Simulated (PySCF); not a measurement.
# Finite-field polarisability of Ar²⁺ (argon, charge +2)

[Ne] 3s2 3p4, high-spin 3P determinant. Computed with PySCF 2.14 in aug-cc-pCVTZ-DK with one added diffuse shell each of s, p, d, f type (9s8p6d4f, 91 functions), with scalar relativity by spin-free X2C-1e. Frozen: [Ne]. Energy changes in a uniform field (μhartree):

```tsv
axis	F (au)	HF	MP2	CCSD	CCSD(T)
x	0.0064	-99.016	-97.764	-97.239	-97.209
x	0.0128	-396.095	-391.088	-388.992	-388.874
y	0.0066	-101.391	-101.478	-101.277	-101.353
y	0.0132	-405.625	-405.976	-405.172	-405.476
```

By symmetry the remaining axis equals x.

(1) Derive α along x at CCSD(T) from the two fields.

(2) And the mean polarisability at each level?

Answers

(1) With ΔE = −αF²/2 − γF⁴/24, α = −(16 ΔE(F) − ΔE(2F))/(6F²) = 4.746 bohr³.

(2) The components xx, yy, zz at CCSD(T) are 4.746, 4.653, 4.746, the third axis being equal by symmetry to one of the two computed. Means: HF 4.775, MP2 4.735, CCSD 4.715, CCSD(T) 4.715 bohr³.
